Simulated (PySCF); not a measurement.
Species: C₄H₁₀O₂SSi₂.
Numbering: `[O:1]=[S:2]1(=[O:3])[CH:4]=[C:5]([SiH2:6][SiH3:7])[CH2:8][CH2:9]1`

NICS = −σ at a ghost point: NICS(0) at the centroid of the ring atoms, NICS(1) 1 Å to either side along the normal of their mean plane, zz for the tensor component along that normal. Level: GIAO PBE0/pcSseg-1 (PySCF, non-relativistic, gas phase) on the GFN2-xTB geometry, one conformer.

Ring bond lengths (Å), with Mayer bond orders in brackets: S2–C4 1.788 (0.86), C4–C5 1.318 (1.81), C5–C8 1.510 (1.01), C8–C9 1.516 (1.02), C9–S2 1.829 (0.87).

**Question.** What do the NICS probes read (ppm)?

**Answer.** 
```
          ring                                                     type  NICS(0)  NICS(1), two faces  NICS(1)zz, two faces  rms pucker (Å)  centre to ring atoms, mean (Å)
S2–C4–C5–C8–C9  5-membered ring with S; formal bonds 1 double, 4 single     -3.3         -3.8 / -3.0           -3.9 / -2.4            0.13                            1.34
```

**Question.** What do they say, and how far can they be read as aromaticity?

**Answer.** 
- S2–C4–C5–C8–C9: mean NICS(1)zz -3.1 ppm, shielded. S2, C8, C9 have four or more neighbours, so the value isn't read as a sign of a π ring current.

**Question.** At the second NICS(1) probe listed for ring S2–C4–C5–C8–C9, 1 Å off the ring, what do the in-plane components average?

**Answer.** The isotropic value is a third of the trace: (3 × -3.0 − (-2.4))/2 = -3.3 ppm.

**Question.** Give the inner angles of the rings and the Hirshfeld charges of the ring atoms.

**Answer.** 
- S2–C4–C5–C8–C9: S2 93.8° (+0.509 e), C4 110.6° (-0.070 e), C5 116.0° (-0.074 e), C8 109.7° (-0.068 e), C9 103.2° (-0.074 e); sum 533.2° against 540° for a flat convex ring.

Time: 1.9 min wall (grids of density and orbitals included); peak memory 1.1 GiB. Hardware: an Arm Neoverse N1 with one thread, shared host with 64 logical CPUs at a one-minute load of 60. This is the whole shielding run at PBE0/pcSseg-1, SCF included.
